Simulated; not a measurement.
The structure below was handed to an optimiser as a first guess. SnCl3(CH3), start shape: square pyramidal with the centre at the apex.

```xyz
8

Sn    -0.8005     0.0000     0.8649
C      1.0803     0.0000    -0.0122
H      1.8443     0.0000     0.7652
H      1.1929    -0.8898    -0.6316
H      1.1929     0.8898    -0.6316
Cl    -0.8005     2.1083    -0.1183
Cl    -2.9088     0.0000    -0.1183
Cl    -0.8005    -2.1083    -0.1183
```
Charge 0, spin multiplicity 1.

Does this structure survive relaxation with B3LYP (VWN5)-D3(BJ)/def2-TZVP with def2 ECPs, restricted as run, and what comes out?

After 16 energy evaluations the energy has fallen by 408.3 kJ/mol and the intended bonds are there, in a shape that is tetrahedral. The end point (C3v): first-order saddle, 63i cm⁻¹. The lowest imaginary mode moves mainly H4, H5, H3. The symmetry of the start probably held the run here.
Pushed off the saddle, the structure relaxes by a further 1.00 kJ/mol and now the bonds are those of the previous point, in a shape that is tetrahedral (now against before: another conformation, Cl–Sn–C–H torsions 60° against 0/120°). The end point (C3v): minimum.

Final geometry:
```xyz
8

Sn    -0.8465    -0.0001    -0.1896
C      1.2363    -0.0002     0.2767
H      1.4243     0.8003     0.9885
H      1.4868    -0.9666     0.7084
H      1.7896     0.1654    -0.6449
Cl    -1.5287     2.0213    -1.1309
Cl    -2.1630    -0.3441     1.7041
Cl    -1.3987    -1.6772    -1.7126
```

Bonds are judged by distance (1.2 times the sum of covalent radii, 1.32 for bridging hydrogen, 1.5 where pieces are held stiffly; atoms across a flat four-ring of two O, N, S or halogen bridges, and doubly bridged s-block atoms, are not joined).
